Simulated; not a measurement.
Reactions of CH4AlCl, SMILES `[CH3][AlH][Cl]`.

Program: an electronic-structure code. Geometries: PBE0-D4/def2-TZVP. ΔE: electronic, gas phase. CCSD(T)/CBS is the MP2 limit (def2-TZVPP, def2-QZVPP) plus CCSD(T) − MP2 in def2-TZVPP, frozen cores. This one scheme is used for every species. For Ge, Se outer-core shells are correlated without core-valence functions, which leaves a few kJ/mol of doubt a bond. Scalar relativity is left out up to krypton. Each species was taken in one conformer, which may not be the lowest.

(1) Order these by ΔE at CCSD(T)/CBS, lowest first. (An estimate is asked.)
A. `[CH3][AlH][Cl]` + `CCCOC` → `CO[CH2][AlH][CH3]` + `CCCl`
B. `[CH3][AlH][Cl]` + `C#CO` → `C#C[O][AlH][CH3]` + HCl
C. `[CH3][AlH][Cl]` + `[GeH3][SeH]` → `C[Se][GeH3]` + `[AlH2][Cl]`
D. `[CH3][AlH][Cl]` + `N[SiH3]` → `[SiH3][NH][AlH][Cl]` + CH₄
E. `[CH3][AlH][Cl]` + `CC[SiH2]P` → `P[SiH2][AlH][Cl]` + `CCC`
F. `[CH3][AlH][Cl]` + `[CH3][Al-]1([CH3])[O]C=CC=[O+]1` → `[CH3][Al-]1([Cl])[O]C=CC=[O+]1` + `[CH3][AlH][CH3]`
G. `[CH3][AlH][Cl]` + `CC(C)OB(N)F` → `CC(C)[O][AlH][Cl]` + `CB(N)F`

Largest T1 diagnostic: 0.016, for `[CH3][Al-]1([CH3])[O]C=CC=[O+]1`.

Answers

(1) D (-26.4 kcal/mol), G (-6.2 kcal/mol), F (-1.3 kcal/mol), B (+2.3 kcal/mol), E (+6.8 kcal/mol), C (+12.8 kcal/mol), A (+54.3 kcal/mol).

Wall-clock times of runs on species here: PBE0-D4/def2-TZVP vibrational analysis (21 runs), 1.5 s to 3.9 min each. They ran on 2 to 4 threads of various AMD EPYC and Arm Neoverse processors (where recorded), plus one NVIDIA H100 GPU for 3 of the runs. Some shared hosts and GPUs; development build.
